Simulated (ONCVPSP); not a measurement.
**Pseudopotential generation for astatine: ONCV, PBE, fully relativistic.**

| Property | Result |
| --- | --- |
| Element | At (Z = 85) |
| Generator | ONCVPSP 4.0.1 |
| Type | optimised norm-conserving Vanderbilt (ONCV) |
| Functional | PBE |
| Relativity | fully relativistic |
| Frozen core | [Xe] |
| Valence charge | 31 |
| Reference configuration | 4f14 5d10 6s2 6p4.5 (charge +0.5) |
| Partial waves | 6s: rc 1.40 bohr, ncon 4, nbas 7, qcut 4.6 1/bohr, 2 projectors, debl 0.6 Ha; 6p: rc 2.05 bohr, ncon 3, nbas 6, qcut 3.6 1/bohr, 2 projectors, debl 3.1 Ha; 5d: rc 1.05 bohr, ncon 4, nbas 8, qcut 9.2 1/bohr, 2 projectors, debl 2.4 Ha; 4f: rc 0.45 bohr, ncon 4, nbas 9, qcut 30.9 1/bohr, 2 projectors, debl 3.3 Ha |
| Local potential | polynomial inside 0.40 bohr (lpopt 5, dvloc0 0 Ha) |
| Core correction | Teter function, fcfact 3, rcfact 1.4 |

Open shells are filled in proportion to 2j + 1.

(1) Does this generation succeed?

Answers

(1) No. ONCVPSP 4.0.1 stopped with "optimize: ERROR ps0norm > uunorm, code will stop": the continuity conditions at rc already need more norm inside rc than the all-electron wave has, so norm conservation cannot be met. It happened in the s channel.

Time and hardware: the ONCVPSP run behind this lasted 0.23 s of wall time on one thread (processor not recorded). Command: `oncvpspr.x < At.dat > At.out`.
